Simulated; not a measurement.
C3H6Se can be A, `C1C[Se]C1`, or B, `CC(C)=[Se]`.

Calculated with an electronic-structure code (gas phase, PBE0-D4/def2-TZVP geometries, no zero-point term in ΔE). CCSD(T)/CBS adds triple-zeta CCSD(T) − MP2 to the extrapolated MP2 energy (def2 sets, frozen cores). Functionals use def2-TZVPP. B3LYP here is the variant with VWN-RPA as its local correlation; programs differ in this. For Se outer-core shells are correlated without core-valence functions, which leaves a few kJ/mol of doubt a bond. Scalar relativity is left out up to krypton.

Q: Which isomer does CCSD(T)/CBS put lower? Give the gap. (Best estimate.)

A: Computed: B, by 11.5 kJ/mol.

Q: Give E(B) − E(A) in kJ/mol with r2SCAN-D4, B2PLYP, HF/def2-TZVPP, CCSD/def2-TZVPP, ωB97M-V, PBE-D4, B3LYP-D4. (Estimate.)

A: the program gave: r2SCAN-D4 -15.9, B2PLYP -18.2, HF/def2-TZVPP -15.8, CCSD/def2-TZVPP -3.8, ωB97M-V -3.8, PBE-D4 -10.4, B3LYP-D4 -20.1. None reverses the order clearly.

Largest T1 diagnostic: 0.016.

From PBE to PBE0 (25 % exact exchange), in def2-TZVPP and without D4, E(B) − E(A) moves by +9.9 kJ/mol. In def2-TZVPP, CCSD(T) changes the Hartree–Fock value by +8.2 kJ/mol (the triples alone add −3.7 kJ/mol) and MP2 changes it by +11.7 kJ/mol.

Wall times of runs on species here (10 atoms): PBE-D4/def2-TZVPP single point (2 runs), 2.5 to 3.2 s each; CCSD(T)/def2-TZVPP single point (2 runs), 2.1 to 2.2 min each. They ran on 4 threads of Arm Neoverse V1. The hosts were shared, so the times are rough. The program was a development build.
